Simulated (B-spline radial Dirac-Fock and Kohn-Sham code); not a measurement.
**Diagram lines of Es⁸⁰⁺**

System: einsteinium as Es⁸⁰⁺, [Ar] 3d1.

The computed values come from a radial finite-basis atomic code: ΔSCF Dirac-Fock with Breit, self-energy and vacuum polarisation, finite nucleus, configuration average. A line energy is the difference of two single-hole energies; the list is a selection of electric-dipole transitions between resolved j subshells. Correlation and solid-state effects are left out.

```tsv
line	energy (keV)	wavelength (Å)
Kβ1 (K-M3)	134.308	0.092314
Kβ3 (K-M2)	132.827	0.093342
Kα1 (K-L3)	118.257	0.10484
Kα2 (K-L2)	112.691	0.11002
Lβ3 (L1-M3)	22.477	0.55159
Lβ4 (L1-M2)	20.997	0.59048
Lη (L2-M1)	19.784	0.62670
Lℓ (L3-M1)	14.218	0.87203
```
